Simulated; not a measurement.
```yaml
crystal:
  periodic: [false, false, false]
  atoms:
    - {symbol: Zr, position_ang: [0.987073, -0.064528, 1.197298]}
    - {symbol: F, position_ang: [0.790782, -0.796713, 2.991410]}
    - {symbol: F, position_ang: [2.809425, 0.605918, 1.296740]}
    - {symbol: N, position_ang: [-1.216074, 0.453492, 1.098535]}
    - {symbol: C, position_ang: [-2.523127, -0.098208, 1.342246]}
    - {symbol: C, position_ang: [-0.998493, 1.748814, 0.837549]}
    - {symbol: C, position_ang: [-2.107791, 2.751227, 0.648058]}
    - {symbol: N, position_ang: [0.310586, 2.038668, 0.786292]}
    - {symbol: C, position_ang: [0.854677, 3.321041, 0.419456]}
    - {symbol: H, position_ang: [-3.003281, 0.308943, 2.264563]}
    - {symbol: H, position_ang: [-2.439967, -1.194882, 1.476300]}
    - {symbol: H, position_ang: [-3.234025, 0.076765, 0.499228]}
    - {symbol: H, position_ang: [-2.591396, 2.966527, 1.625097]}
    - {symbol: H, position_ang: [-2.895937, 2.342535, -0.016154]}
    - {symbol: H, position_ang: [-1.740978, 3.704165, 0.226333]}
    - {symbol: H, position_ang: [1.957836, 3.276463, 0.505289]}
    - {symbol: H, position_ang: [0.507204, 4.148474, 1.081089]}
    - {symbol: H, position_ang: [0.616770, 3.615332, -0.631256]}
    - {symbol: N, position_ang: [0.915969, -2.120983, 0.357039]}
    - {symbol: C, position_ang: [0.827554, -3.488307, 0.805103]}
    - {symbol: C, position_ang: [0.923290, -1.741831, -0.936068]}
    - {symbol: C, position_ang: [0.902132, -2.702357, -2.095847]}
    - {symbol: N, position_ang: [0.977788, -0.415907, -1.061811]}
    - {symbol: C, position_ang: [1.042226, 0.273591, -2.322838]}
    - {symbol: H, position_ang: [-0.108972, -3.996615, 0.472885]}
    - {symbol: H, position_ang: [0.830900, -3.502340, 1.912218]}
    - {symbol: H, position_ang: [1.684283, -4.114624, 0.462655]}
    - {symbol: H, position_ang: [0.356798, -2.275530, -2.959262]}
    - {symbol: H, position_ang: [0.442559, -3.669088, -1.819435]}
    - {symbol: H, position_ang: [1.941202, -2.906573, -2.431297]}
    - {symbol: H, position_ang: [0.981100, 1.365107, -2.144481]}
    - {symbol: H, position_ang: [0.205655, 0.006852, -3.012566]}
    - {symbol: H, position_ang: [1.994234, 0.084552, -2.874377]}
basis:
  gaussian: {orbitals: def2-SVPD, fitting: {mean_field: def2-universal-jkfit}, nuclear_model: gaussian}
hamiltonian: {xc: {name: PBE-QIDH}}
scf: {omitted_lower_state_checks: [starts]}
output: {forces: true}
```

```sh
$ dft run in.yaml --threads 2 --pin off --events-out ev --progress --plain --max-ram 22528MiB --backend cuda --devices 0, --max-vram 18GiB
```

Output, abridged:

```
Functional definition: PBE-QIDH
1641 factors; integrals over basis functions are off by at most 2.4e-1 eV
mean field evaluation 1: about -21188.1859 eV, gradient 7.5e1 eV
mean field evaluation 2: about -21188.1808 eV, gradient 7.5e1 eV
mean field evaluation 4: about -21199.7669 eV, gradient 8.5e0 eV
mean field evaluation 8: about -21199.9180 eV, gradient 1.7e-1 eV
mean field evaluation 16: about -21199.9181 eV, gradient 1.3e-4 eV
mean field -21199.91812691 eV, -779.0826213432 hartree, gradient 4.7e-6 eV, S^2 0.000000; 0 other end points of the search recorded, 0 dependent functions left out
14 core orbitals not correlated: weight in the atoms' cores, before any rotation towards them, 1.000 or more for the frozen orbitals, at most 0.000 for the correlated occupied ones
reference -21199.91815082 eV, -779.0826222220 hartree; 48, 48 occupied and 402, 402 virtual orbitals, 1641 factors
second order -79.42131745 eV of doubles, -0.00000000 eV of singles
Total energy: -21226.39192330 eV, -780.0555154162 hartree
Atom 0 at     0.987073    -0.064528     1.197298 Å, force    -0.326089     0.036844    -0.450845 eV/Å
Atom 1 at     0.790782    -0.796713     2.991410 Å, force     0.021566     0.049319    -0.111824 eV/Å
Atom 2 at     2.809425     0.605918     1.296740 Å, force    -0.117466    -0.052727     0.006452 eV/Å
Atom 3 at    -1.216074     0.453492     1.098535 Å, force     0.177953     0.643083    -0.076498 eV/Å
Atom 4 at    -2.523127    -0.098208     1.342246 Å, force    -0.385561    -0.068267     0.046991 eV/Å
Atom 5 at    -0.998493     1.748814     0.837549 Å, force     0.330915    -0.398088     0.083423 eV/Å
Atom 6 at    -2.107791     2.751227     0.648058 Å, force    -0.151879     0.076380     0.026072 eV/Å
Atom 7 at     0.310586     2.038668     0.786292 Å, force    -0.568790    -0.240443    -0.004829 eV/Å
Atom 8 at     0.854677     3.321041     0.419456 Å, force     0.101646     0.363345    -0.079597 eV/Å
Atom 9 at    -3.003281     0.308943     2.264563 Å, force     0.289925    -0.168946    -0.429212 eV/Å
Atom 10 at    -2.439967    -1.194882     1.476300 Å, force     0.007089     0.524010    -0.063428 eV/Å
Atom 11 at    -3.234025     0.076765     0.499228 Å, force     0.384197    -0.064269     0.357752 eV/Å
Atom 12 at    -2.591396     2.966527     1.625097 Å, force     0.256874    -0.121930    -0.406138 eV/Å
Atom 13 at    -2.895937     2.342535    -0.016154 Å, force     0.382345     0.140237     0.267183 eV/Å
Atom 14 at    -1.740978     3.704165     0.226333 Å, force    -0.110826    -0.427914     0.181596 eV/Å
Atom 15 at     1.957836     3.276463     0.505289 Å, force    -0.511256    -0.025185    -0.026347 eV/Å
Atom 16 at     0.507204     4.148474     1.081089 Å, force     0.127475    -0.424982    -0.269813 eV/Å
Atom 17 at     0.616770     3.615332    -0.631256 Å, force     0.076160    -0.194713     0.484156 eV/Å
Atom 18 at     0.915969    -2.120983     0.357039 Å, force    -0.031772     0.249432    -0.498252 eV/Å
Atom 19 at     0.827554    -3.488307     0.805103 Å, force    -0.026911    -0.373833     0.054377 eV/Å
Atom 20 at     0.923290    -1.741831    -0.936068 Å, force     0.060858     0.407335     0.340924 eV/Å
Atom 21 at     0.902132    -2.702357    -2.095847 Å, force     0.038376    -0.091396    -0.134648 eV/Å
Atom 22 at     0.977788    -0.415907    -1.061811 Å, force    -0.022410    -0.665863     0.138975 eV/Å
Atom 23 at     1.042226     0.273591    -2.322838 Å, force     0.016448     0.099488    -0.377585 eV/Å
Atom 24 at    -0.108972    -3.996615     0.472885 Å, force     0.418063     0.292040     0.129814 eV/Å
Atom 25 at     0.830900    -3.502340     1.912218 Å, force     0.007684     0.056676    -0.507025 eV/Å
Atom 26 at     1.684283    -4.114624     0.462655 Å, force    -0.365889     0.342142     0.131419 eV/Å
Atom 27 at     0.356798    -2.275530    -2.959262 Å, force     0.210148    -0.145780     0.396005 eV/Å
Atom 28 at     0.442559    -3.669088    -1.819435 Å, force     0.176412     0.425254    -0.070752 eV/Å
Atom 29 at     1.941202    -2.906573    -2.431297 Å, force    -0.420560     0.118725     0.190260 eV/Å
Atom 30 at     0.981100     1.365107    -2.144481 Å, force     0.028100    -0.513039    -0.027537 eV/Å
Atom 31 at     0.205655     0.006852    -3.012566 Å, force     0.361115     0.095446     0.380113 eV/Å
Atom 32 at     1.994234     0.084552    -2.874377 Å, force    -0.433941     0.057619     0.318817 eV/Å
Dipole moment:    -0.822363     0.017470    -0.975198 e Å
Checks for a lower state left out: starts
```

It took 14 s on 2 threads of AMD EPYC 7R13 on a shared host and a share (18 GiB) of an NVIDIA H100 80GB HBM3, peak host memory 2.9 GiB.

In the def2 sets Zr takes a core potential; there is no spin–orbit coupling. Correlated methods freeze 14 core orbitals; core or outer-core shells of Zr are correlated, in sets that lack core-valence functions.
